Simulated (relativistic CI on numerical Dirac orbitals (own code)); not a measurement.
# Forbidden lines of Mt39+

Method of calculation: Dirac-Coulomb-Breit CI, KLI orbitals optimised for each configuration, QED by a radiative potential, unscaled Slater integrals (own radial code, finite nucleus).

CI space (outside the closed core [Kr] 4d10 4f14): 5s2.5p6.5d2, 5s2.5p6.5d.5f, 5s2.5p5.5d3, 5s2.5p6.5d.5g, 5s2.5p6.5d.6s, 5s2.5p5.5d2.5f, 5s.5p6.5d3, 5s2.5p6.5f.6s, 5s2.5p6.5d.6p, 5s2.5p5.5d2.5g, 5s.5p6.5d2.5f, 5s2.5p6.5f2, 5s2.5p5.5f3, 5s2.5p6.6s2, 5s2.5p5.5f.6s2. Double excitations out of closed p, d and f shells are left out; levels of such configurations are missing from the list, as are those of other unlisted configurations, and high levels can miss mixing partners. These lack a partner that the ground configuration has and come out too high: 5s2.5p5.5d2.5g, 5s.5p6.5d2.5f.

```csv
λ vac (nm),Lower,Upper,Type,A (s⁻¹),gf,Branching (%)
3.9955,5s2.5p6.5d2 3F_3 [3],5s2.5p6.5d.6s 1D_2 [105],E2,8.09e+07,9.68e-05,9.1
4.0152,5s2.5p6.5d2 3F_3 [3],5s2.5p6.5d.6s 3D_3 [104],E2,9.28e+07,1.57e-04,13.2
4.0226,5s2.5p6.5d2 3F_2 [1],5s2.5p6.5d.6s 3D_2 [103],E2,2.02e+08,2.45e-04,28.7
4.0340,5s2.5p6.5d2 3F_2 [1],5s2.5p6.5d.6s 3D_1 [102],E2,1.68e+08,1.23e-04,30.0
4.0367,5s2.5p6.5d2 3P_2 [4],5s2.5p6.5d.6s 1D_2 [105],E2,3.56e+07,4.34e-05,4.0
4.0544,5s2.5p6.5d2 1G_4 [6],5s2.5p6.5d.6s 1D_2 [105],E2,1.65e+08,2.03e-04,18.6
4.0568,5s2.5p6.5d2 3P_2 [4],5s2.5p6.5d.6s 3D_3 [104],E2,8.00e+07,1.38e-04,11.4
4.0721,5s2.5p6.5d2 3P_1 [5],5s2.5p6.5d.6s 3D_3 [104],E2,5.61e+07,9.76e-05,8.0
4.0746,5s2.5p6.5d2 1G_4 [6],5s2.5p6.5d.6s 3D_3 [104],E2,8.28e+07,1.44e-04,11.8
4.1202,5s2.5p6.5d2 3P_0 [2],5s2.5p6.5d.6s 3D_2 [103],E2,5.35e+07,6.80e-05,7.6
4.5146,5s2.5p6.5d2 3F_3 [3],5s2.5p6.5d.6s 3D_2 [103],E2,9.16e+07,1.40e-04,13.0
4.5228,5s2.5p6.5d2 3F_4 [7],5s2.5p6.5d.6s 1D_2 [105],E2,1.42e+08,2.17e-04,16.0
4.5289,5s2.5p6.5d2 3F_3 [3],5s2.5p6.5d.6s 3D_1 [102],E2,9.56e+07,8.82e-05,17.1
4.5481,5s2.5p6.5d2 3F_4 [7],5s2.5p6.5d.6s 3D_3 [104],E2,1.60e+08,3.46e-04,22.7
4.5654,5s2.5p6.5d2 1D_2 [8],5s2.5p6.5d.6s 1D_2 [105],E2,1.50e+08,2.35e-04,17.0
4.5672,5s2.5p6.5d2 3P_2 [4],5s2.5p6.5d.6s 3D_2 [103],E2,3.22e+07,5.03e-05,4.6
4.5818,5s2.5p6.5d2 3P_2 [4],5s2.5p6.5d.6s 3D_1 [102],E2,1.03e+08,9.74e-05,18.4
4.5898,5s2.5p6.5d2 1G_4 [6],5s2.5p6.5d.6s 3D_2 [103],E2,1.65e+08,2.61e-04,23.4
4.5911,5s2.5p6.5d2 1D_2 [8],5s2.5p6.5d.6s 3D_3 [104],E2,2.80e+07,6.20e-05,4.0
4.6013,5s2.5p6.5d2 3P_1 [5],5s2.5p6.5d.6s 3D_1 [102],E2,8.42e+07,8.02e-05,15.0
4.7028,5s2.5p6.5d2 1S_0 [9],5s2.5p6.5d.6s 1D_2 [105],E2,3.27e+07,5.43e-05,3.7
5.2228,5s2.5p6.5d2 1G_4 [6],5s2.5p6.5d.5f 3H°_6 [87],M2,1.38e+04,7.32e-08,5.2
6.0270,5s2.5p6.5d2 3F_4 [7],5s2.5p6.5d.5f 3H°_6 [87],M2,3.02e+04,2.14e-07,11.5
6.3884,5s2.5p6.5d2 1G_4 [6],5s2.5p5.5d3 3H°_6 [52],M2,1.84e+04,1.47e-07,11.1
29.271,5s2.5p6.5d2 3P_1 [5],5s2.5p6.5d2 1S_0 [9],M1,6.89e+05,8.86e-06,98.5
31.057,5s2.5p5.5d3 3G°_5 [19],5s2.5p5.5d3 3H°_6 [52],M1,5.20e+04,9.77e-06,31.3
31.555,5s2.5p5.5d3 3H°_6 [23],5s2.5p5.5d3 3H°_6 [52],M1,1.98e+04,3.84e-06,11.9
32.011,5s2.5p6.5d2 3F_3 [3],5s2.5p6.5d2 1D_2 [8],M1,6.74e+04,5.18e-06,13.5
32.719,5s2.5p6.5d2 3F_2 [1],5s2.5p6.5d2 3P_1 [5],M1,2.39e+04,1.15e-06,11.6
33.741,5s2.5p6.5d2 3F_2 [1],5s2.5p6.5d2 3P_2 [4],M1,1.69e+05,1.44e-05,98.9
34.271,5s2.5p6.5d2 3F_3 [3],5s2.5p6.5d2 3F_4 [7],M1,3.66e+05,5.81e-05,77.0
34.434,5s2.5p5.5d3 5G°_5 [38],5s2.5p5.5d3 3H°_6 [78],M1,2.62e+05,6.06e-05,39.6
34.855,5s2.5p6.5d2 3P_2 [4],5s2.5p6.5d2 1D_2 [8],M1,2.95e+05,2.69e-05,59.2
35.660,5s2.5p5.5d3 3H°_6 [23],5s2.5p5.5d3 3I°_7 [44],M1,1.28e+05,3.65e-05,99.2
36.018,5s2.5p6.5d2 3P_1 [5],5s2.5p6.5d2 1D_2 [8],M1,1.32e+05,1.28e-05,26.5
36.278,5s2.5p5.5d3 5G°_6 [39],5s2.5p5.5d3 3H°_6 [78],M1,2.64e+05,6.76e-05,39.9
36.916,5s2.5p6.5d2 3F_2 [1],5s2.5p6.5d2 3F_3 [3],M1,3.61e+05,5.16e-05,99.9
37.498,5s2.5p5.5d3 3G°_5 [28],5s2.5p5.5d3 3H°_6 [52],M1,7.40e+04,2.03e-05,44.5
37.801,5s2.5p5.5d3 3G°_5 [19],5s2.5p5.5d3 5G°_6 [39],M1,6.79e+04,1.89e-05,20.6
38.541,5s2.5p5.5d3 3H°_6 [23],5s2.5p5.5d3 5G°_6 [39],M1,2.15e+05,6.21e-05,65.1
39.142,5s2.5p6.5d2 1G_4 [6],5s2.5p6.5d2 3F_4 [7],M1,1.08e+05,2.22e-05,22.6
39.406,5s2.5p5.5d3 3G°_5 [45],5s2.5p5.5d3 3H°_6 [78],M1,8.74e+04,2.64e-05,13.2
40.523,5s2.5p6.5d2 3P_0 [2],5s2.5p6.5d2 3P_1 [5],M1,1.80e+05,1.33e-05,87.7
47.792,5s2.5p5.5d3 3G°_5 [28],5s2.5p5.5d3 5G°_6 [39],M1,4.52e+04,2.01e-05,13.7
49.438,5s2.5p6.5d.5f 3H°_5 [71],5s2.5p6.5d.5f 3H°_6 [87],M1,1.43e+05,6.81e-05,54.3
```

Terms are leading LS components. Brackets give the number of a level in order of energy, since labels repeat. The list gives strong lines, with weight on those to low levels, among the lowest 200 of 1637 levels, so that lines to higher ones, which can be the strongest, are missing. Levels whose partners in the same complex of configurations lie outside the list can be far off, and so can their lines. Rates are taken at the computed energies, electric ones in the length gauge.

At this charge energies of transitions that change n are usually good to better than 1 %, and those within a shell (Δn = 0) to a few per cent. Terms inside the open d or f shell come out 10 to 20 % too wide with unscaled integrals.

LS names give the leading component of a level, which can be under half, so a name can repeat, a term be missing and a line seem to break the LS rules.

Cost: the calculation behind this took 2.7 s of wall time on one thread of Arm Neoverse N1. The host was shared, so the time is rough.
